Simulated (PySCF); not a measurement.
**What settings do to a single point of Pb(CN)2**

The sound run of Pb(CN)2 (singlet) uses PySCF 2.14.0, RKS TPSS, Pb def2-SVP with ECP60, C def2-SVP, N def2-SVP; non-relativistic Hamiltonian with scalar-relativistic core potentials where named; density fitting; no spin-orbit coupling, grid (50, 194), threshold 1e-8 Eh and 55 cycles, at the relaxed geometry:

```xyz
5

Pb    0.2394    1.4662    0.0000
C    -0.0184   -0.1125    1.6570
N    -0.1328   -0.8133    2.5940
C    -0.0184   -0.1125   -1.6570
N    -0.1328   -0.8133   -2.5940
```

There Pb1 has a Mulliken charge of 0.80 e and the dipole about the centre of mass is 6.47 D. Each run below changes one thing and starts from free metal ions and neutral atoms unless it says otherwise; with 55 cycles, smearing, a level shift and second-order steps follow where DIIS fails, and their cycles count. Energy shifts count from the sound run.

```csv
change,outcome,cycles,energy shift (eV),largest force component (eV/Å),charge on Pb1 (e),dipole about the centre of mass (D)
start from a density of up to 30 smeared cycles (not counted),converged,7,0.0000,0.01,0.80,6.47
"charge changed by +4, spin kept, limit 57 cycles",not converged,57,–,–,–,–
cycle limit 5,not converged,5,–,–,–,–
threshold 1e-05,converged,10,0.0000,0.01,0.80,6.46
```

(1) How does the run with this change end: grid (40, 110)?

Forces carry noise of the integration grid, about 0.01 to 0.03 eV/Å.

No frequency check is given that shows the relaxed geometry to be a minimum.

Results:

(1) outcome converged, cycles 11, energy shift (eV) 0.0198, largest force component (eV/Å) 0.05, charge on Pb1 (e) 0.79, dipole about the centre of mass (D) 6.47.

Run times: 7 timed runs behind this (inputs of 5 atoms; 2 unconverged or failed) lasted 0.9 to 56 s of wall time each (median 2.5 s), on 2 threads of Intel Xeon Platinum 8581C (Emerald Rapids). The hosts were shared, so the times are rough.
